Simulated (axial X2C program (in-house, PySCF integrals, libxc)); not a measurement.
**Working with the constants of LvC**

A bond curve at the PBE0 level, with spin–orbit coupling, was computed with an in-house all-electron X2C program for linear molecules (integrals from PySCF) (basis Lv dyall-cv3z [14s16p11d8f1g], C dyall-v3z [7s6p2d1f] (cores contracted in-house)) for the state Ω = 0 (closed shell). Its fit gives Re = 2.1982 Å, ωe = 563.2 cm⁻¹, ωexe = 2.32 cm⁻¹ and αe = 1.927e-03 cm⁻¹; the masses are 293.0000 and 12.0000 u. Two-component means X2C with spin–orbit coupling and atomic mean-field Coulomb and Gaunt terms.

(1) Find the reduced mass, Be and the force constant.

(2) Estimate the centrifugal constant by the Kratzer relation.

(3) Where do the fundamental and the first overtone lie?

(4) Estimate De from a Morse curve and compare with the computed well depth of 1.894 eV to Lv + C.

(5) The dipole moment p changes by 0.53 D/Å at Re. What harmonic infrared intensity follows?

Occupations by symmetry block were frozen at the best pattern of an incomplete PBE0 search. Dissociation energies refer to the lowest single-determinant-based atoms at the same level and basis. A 2c atom that is not at its ground J level misses part of its spin–orbit lowering, and De is too large by that part (0.04 eV or less for light atoms). This holds for PBE0. The functionals have no current-density term, which raises determinants with orbital currents, atoms included.

## Answers

(1) From the PBE0 values: μ = 11.5279 u. Be = 16.8576/(μ Re²) = 0.3026 cm⁻¹. k = 5.8918×10⁻⁷ μ ωe² = 2.15 mdyn/Å.

(2) D = 4Be³/ωe² = 3.50e-07 cm⁻¹.

(3) ν(1←0) = ωe − 2ωexe = 558.6 cm⁻¹; ν(2←0) = 2ωe − 6ωexe = 1112.5 cm⁻¹.

(4) De(Morse) = ωe²/(4ωexe) = 4.238 eV against 1.894 eV computed, a ratio of 2.24. The extrapolation overshoots: the well softens faster than a Morse curve, or the lowest atomic limit lies below the one to which the curve heads.

(5) I = 42.256 × (dp/dR)²/μ = 1 km/mol.

Cost: the calculation behind this (2 atoms in its input) took 13 s of wall time on one thread of Arm Neoverse N1. The host was shared with other jobs, which can slow a run.
